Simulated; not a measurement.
Xe XV, configuration [Ar] 3d10 4s2 4p5 4d5 (not the ground configuration).

Calculated with a radial shooting solver on a logarithmic mesh with Libxc functionals: non-relativistic Kohn-Sham, PBE, spin-polarised, spherical densities, point nucleus; open shells are filled with parallel spins first (spin-orbit coupling, left out, can overturn this in heavy ions); relativity is left out, which matters for an element this heavy.

Energy parts (Ry):
| part | energy |
|---|---|
| total | -14323.72702 |
| kinetic | 14319.65363 |
| electron-nucleus | -33079.08328 |
| Hartree | 4776.85842 |
| exchange-correlation | -341.15580 |

Orbitals (lengths in bohr, moments of r in powers of bohr):
orbital  occ.  eigenvalue (Ry)  <1/r>
1s up       1        -2443.114  53.47
1s down     1        -2443.083  53.47
2s up       1        -390.0564  12.29
2s down     1        -389.8490  12.29
2p up       3        -368.4533  12.30
2p down     3        -368.2838  12.30
3s up       1        -97.19667  4.516
3s down     1        -97.07789  4.518
3p up       3        -88.08560  4.445
3p down     3        -87.95124  4.446
3d up       5        -71.21257  4.320
3d down     5        -71.02376  4.320
4s up       1        -33.95274  1.966
4s down     1        -33.21878  1.964
4p up       3        -30.54646  1.890
4p down     2        -29.82054  1.886
4d up       5        -24.57914  1.734
4d down     0        -23.87766  1.728

The highest occupied level is 4d up at -334.42 eV. Spin moment in Bohr magnetons: 6. The density falls to 0.001 e/bohr^3 at r = 1.86 bohr.

The run behind this took 0.13 s of wall time on one thread (processor not recorded).
